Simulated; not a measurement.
Saddle point of C2H4BrCl, singlet (C₂H₄BrCl (CC(Cl)Br) → C₂H₃Cl (C=CCl) + HBr; bonds formed: Br1–H8; bonds broken: Br1–C2, C5–H8), PBE0-D4/def2-TZVP structure:

```
8
angstrom
Br -1.1239 -1.6925 1.4273
C 0.0262 -0.2031 -0.7792
Cl 1.2670 -1.1229 -1.3935
H -0.9501 -0.4178 -1.1955
C 0.2241 0.7694 0.2145
H -0.5141 1.5695 0.2159
H 1.2486 1.0600 0.4219
H -0.1779 0.0373 1.0885
```

Energies are electronic, without zero-point energy. Barriers and step energies count from the start structure reached by relaxing down the imaginary mode; all methods use the PBE0-D4 structures, on which another method's saddle can fall below an end. Computed with an electronic-structure code (basis: def2-TZVPP, with def2-QZVPP for the basis limit); correlated methods freeze the cores. Filled d shells of the heavier atoms are correlated. The def2 sets are not built for correlating such inner shells, so the correlated values are less sure here. B3LYP uses VWN-RPA correlation. Extrapolation: Hartree–Fock as exp(−7.88 √X), correlation as X^−2.97.

| method | barrier (eV) | step energy (eV) |
| --- | --- | --- |
| SPW92 | 1.939 | 1.002 |
| PBE-D4 | 1.923 | 0.795 |
| BLYP-D4 | 1.824 | 0.616 |
| r2SCAN-D4 | 2.036 | 0.822 |
| B97M-V | 2.121 | 0.763 |
| PBE0-D4 | 2.241 | 0.887 |
| B3LYP-D4 | 2.090 | 0.703 |
| r2SCAN0-D4 | ? | 0.891 |
| BHLYP-D4 | 2.403 | 0.802 |
| CAM-B3LYP-D4 | 2.323 | 0.762 |
| wB97X-V | 2.510 | 0.898 |
| wB97M-V | ? | 0.820 |
| B2PLYP | 2.265 | 0.735 |
| PBE-QIDH | 2.517 | 0.951 |
| RPA on PBE | 2.375 | 0.783 |
| HF | 2.568 | 0.657 |
| MP2 | ? | 0.884 |
| CCSD | 2.622 | 0.777 |
| CCSD(T) | 2.508 | 0.777 |

Task: Fill in the withheld barriers. (To be estimated.)

Result: By the calculation: MP2 2.667; r2SCAN0-D4 2.282; wB97M-V 2.409 eV. Each is the energy of the saddle less that of the start structure, by the same method.

For comparison, the barrier by CCSD(T) at an estimated basis limit (MP2 extrapolated from triple and quadruple zeta, plus CCSD(T) − MP2 in triple zeta) is 2.486 eV.

The T1 diagnostic stays at or below 0.028. The T1 diagnostic is large here, which may signal multireference character or strong orbital relaxation, so CCSD(T) is less sure.

For scale, one of the runs: CCSD(T)/def2-TZVPP, 208 basis functions, launched by `dft run in.yaml --threads 4 --pin off --events-out ev --progress --plain --max-ram 9574MiB`. Time: 100 s of wall clock on 4 CPU threads of an Arm Neoverse V1; the host was shared. Peak host memory: 2.8 GiB.
